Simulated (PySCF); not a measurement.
Choosing a molecule for a target property.

Each SMILES stands for a single optimised conformer of the isolated species, non-relativistic unless stated. Electronic properties by PySCF.

The conformers computed, where there is a choice (atom-mapped SMILES and torsion angles):
- `[SiH3:1][O:2][CH2:3][c:4]1[n:5][cH:6][n:7][o:8]1`: Si1–O2–C3–C4 50°, O2–C3–C4–N5 -48°
- `[CH3:1][SiH2:2][O:3][c:4]1[n:5][cH:6][o:7][n:8]1`: C1–Si2–O3–C4 178°, Si2–O3–C4–N5 1°
- `[CH3:1][c:2]1[o:3][c:4]([C:5]([F:6])([F:7])[F:8])[cH:9][p:10]1`: O3–C4–C5–F6 -176°
- `[NH2:1][SiH2:2][O:3][c:4]1[cH:5][n:6][cH:7][o:8]1`: N1–Si2–O3–C4 -176°, Si2–O3–C4–C5 -178°, H–N1–Si2–O3 -32°, H–N1–Si2–O3 -175°
- `[CH3:1][O:2][c:3]1[n:4][n:5][c:6]([SiH3:7])[o:8]1`: C1–O2–C3–N4 1°

(1) Wanted: lowest triplet excitation (Tamm–Dancoff) between 3.7 eV and 4.3 eV (TDA wB97X-D/def2-SVPD) and HOMO–LUMO gap below 10.6 eV (wB97X-D/def2-SVPD), at GFN2-xTB geometries. Which candidate meets both?
A. `COc1nnc([SiH3])o1`
B. `C[SiH2]Oc1ncon1`
C. `[SiH3]OCc1ncno1`
D. `N[SiH2]Oc1cnco1`
E. `Cc1oc(C(F)(F)F)cp1`

(2) Wanted: electronic spatial extent ⟨r²⟩ about the centre of nuclear charge between 1270 bohr² and 1350 bohr² (wB97X-D/def2-SVPD) and static isotropic polarisability below 84 au (wB97X-D/def2-SVPD), at GFN2-xTB geometries. Which candidate meets both?
A. `Cc1oc(C(F)(F)F)cp1`
B. `COC1=NN=C([SiH3])O1`
C. `c1(CO[SiH3])ncno1`
D. `[SiH2](Oc1cnco1)N`

Results:

(1) D. Computed values:
| species | lowest triplet excitation (Tamm–Dancoff) | HOMO–LUMO gap |
| --- | --- | --- |
| Cc1oc(C(F)(F)F)cp1 | 3.27 eV | 9.28 eV |
| N[SiH2]Oc1cnco1 | 4.12 eV | 9.99 eV |
| COc1nnc([SiH3])o1 | 4.44 eV | 10.42 eV |
| C[SiH2]Oc1ncon1 | 4.58 eV | 10.77 eV |
| [SiH3]OCc1ncno1 | 4.72 eV | 11.04 eV |

(2) D. Computed values:
```csv
species,electronic spatial extent ⟨r²⟩ about the centre of nuclear charge,static isotropic polarisability
c1(CO[SiH3])ncno1,1214 bohr²,76.6 au
[SiH2](Oc1cnco1)N,1319 bohr²,78.5 au
COC1=NN=C([SiH3])O1,1385 bohr²,81.9 au
Cc1oc(C(F)(F)F)cp1,1705 bohr²,87.0 au
```

Timing: 5 timed runs behind this (TDDFT wB97X-D/def2-SVPD; inputs of 14 atoms) needed 80 s to 2.5 min of wall time each (median 97 s), on one thread of Arm Neoverse N1 (where recorded). Some hosts were shared with other jobs, which can slow a run.
